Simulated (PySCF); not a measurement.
An unknown is described by computed data only.

Formula: C3H11OPSi3.

* NMR, other nuclei: isotropic shieldings of nuclei other than C and H, by class: -562 (1 O), 388 (1 Si), 405 (1 Si), 428 (1 Si), 699 (1 P) ppm [GIAO PBE0/pcSseg-1]
* Rotational structure: rotational constants A, B, C: 1.261, 0.705, 0.547 GHz [GFN2-xTB]
* Dipole: 1.60 D [PBE0/pcSseg-1]
* 13C NMR: chemical shifts (computed TMS as zero) by class: 247.2 (1 C), 146.8 (1 C), 141.9 (1 C) ppm [GIAO PBE0/pcSseg-1]
* 1H NMR: chemical shifts (computed TMS as zero) by class: 12.13 (1 H), 6.43 (1 H), 6.36 (1 H), 6.19 (1 H), 5.20 (2 H), 4.59 (2 H), 4.06 (3 H) ppm [GIAO PBE0/pcSseg-1]

The electronic properties come from PySCF, for the isolated species, density fitting. Levels stand in brackets. Geometry: GFN2-xTB, one conformer, isolated molecule. Each NMR value is the plain mean over a class of atoms that symmetry, rotation or inversion makes alike.

**Question.** What is the compound? Reason from the data.

**Answer.** Numbering: `[CH2:1]=[CH:2][SiH2:3][P:4]([SiH3:5])[SiH2:6][CH:7]=[O:8]`. 3 carbons fall into 3 classes; from least to most shielded: carbonyl carbon [C7] (247.2 ppm), alkene CH carbon [C2] (146.8 ppm), terminal =CH2 carbon [C1] (141.9 ppm). Hydrogen classes from least to most shielded: 1 H on a carbonyl carbon, C7 (12.13 ppm), 1 H on a terminal =CH2 carbon, C1 (6.43 ppm), 1 H on an alkene CH carbon, C2 (6.36 ppm), 1 H on a terminal =CH2 carbon, C1 (6.19 ppm), 2 H on an SiH2 silicon, Si3 (5.20 ppm), 2 H on an SiH2 silicon, Si6 (4.59 ppm), 3 H on an SiH3 silicon, Si5 (4.06 ppm). The other shieldings belong to: -562 ppm, carbonyl oxygen [O8]; 388 ppm, SiH2 silicon [Si3]; 405 ppm, SiH2 silicon [Si6]; 428 ppm, SiH3 silicon [Si5]; 699 ppm, three-coordinate phosphorus [P4]. The optimised geometry has point group C1 and is an asymmetric top. Structure: `C=C[SiH2]P([SiH3])[SiH2]C=O`. Computed isomers that give other values at the same levels: `C#C[Si@@H](O[SiH3])[Si@@H](C)P` (13C chemical shifts (computed TMS as zero) by class: 106.1 (1 C), 89.5 (1 C), -4.0 (1 C) ppm). The assignments are read from this structure; whether some other isomer fits the data as well wasn't checked.

Conformer computed: `[CH2:1]=[CH:2][SiH2:3][P:4]([SiH3:5])[SiH2:6][CH:7]=[O:8]`: C1–C2–Si3–P4 135°, C2–Si3–P4–Si5 -86°, Si3–P4–Si6–C7 21°, P4–Si6–C7–O8 -18°.

Cost: of two timed runs behind this (PBE0/pcSseg-1 NMR shielding; inputs of 19 atoms), the shorter needed 43 s of wall time and the longer 48 s, on one thread of Arm Neoverse V2. The hosts were shared, so the times are rough.
